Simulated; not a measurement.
`BB[SiH3]` + `C[Si]1(O)[BH][AlH]1` → `C[Si]1([SiH3])[BH][AlH]1` + `BBO` at 400 K and 1 bar (redistribution).

Program: an electronic-structure code. Geometries: PBE0-D4/def2-TZVP. ΔE: electronic, gas phase. CCSD(T)/CBS is the MP2 limit (def2-TZVPP, def2-QZVPP) plus CCSD(T) − MP2 in def2-TZVPP, frozen cores. One conformer a species, not always the lowest. Close contacts that the SMILES don't draw, and that count in the energies: H···Al 1.90 Å in `C[Si]1([SiH3])[BH][AlH]1`.

| species | CCSD(T)/CBS energy (Eh) | H − E (kJ/mol) | S (J/(mol·K)) |
| --- | --- | --- | --- |
| `BB[SiH3]` | -342.20223 | 174.7 | 345.0 |
| `C[Si]1(O)[BH][AlH]1` | -672.70949 | 223.6 | 413.3 |
| `C[Si]1([SiH3])[BH][AlH]1` | -887.77439 | 258.3 | 430.7 |
| `BBO` | -127.16606 | 145.0 | 290.9 |

H − E and S are ideal-gas, rigid-rotor, harmonic terms from PBE0-D4/def2-TZVP, for one conformer and one mirror image of each species. 1 Eh = 2625.50 kJ/mol, R = 8.31446 J/(mol·K).

Task: By hand: ΔE, ΔH, ΔS and ΔG.

Result: ΔE = (-887.77439) + (-127.16606) − (-342.20223) − (-672.70949) = -0.02873 Eh = -75.4 kJ/mol. Δ(H − E) = 258.3 + 145.0 − 174.7 − 223.6 = 5.0, so ΔH = -70.4 kJ/mol. ΔS = 430.7 + 290.9 − 345.0 − 413.3 = -36.7 J/(mol·K). ΔG = -70.4 − 400 × (-36.7)/1000 = -55.7 kJ/mol.

Task: By hand: the equilibrium constant, and the temperature at which ΔG would vanish if ΔH and ΔS stayed fixed.

Result: log₁₀ K = −ΔG/(RT ln 10) = 7.3. ΔG = 0 at ΔH/ΔS = 1918 K.

ΔH outweighs TΔS. A doubt of 5 kJ/mol in ΔE shifts log₁₀ K by 0.7 here. Other conformers and mirror images would add mixing entropy, several J/(mol·K) or more a flexible species. Modes under 60 cm⁻¹, often nearly free rotors, make the harmonic entropy too high. These are equilibria of isolated gas molecules and say nothing of rates. Largest T1 diagnostic: 0.016 (customary marks: 0.02 for closed shells, 0.045 for open ones).

Wall times of runs on species here (7 to 13 atoms): PBE0-D4/def2-TZVPP single point (4 runs), 1.2 to 5.5 s each; MP2/def2-QZVPP single point (4 runs), 6.5 to 39 s each; PBE0-D4/def2-TZVP relaxation (4 runs), 8.5 to 44 s each; CCSD(T)/def2-TZVPP single point (4 runs), 12 s to 3.7 min each; PBE0-D4/def2-TZVP vibrational analysis (4 runs), 35 s to 3.8 min each. They ran on 2 to 4 threads of various Arm Neoverse and Intel Xeon processors (where recorded). Some hosts were shared with other jobs. The program was a development build.
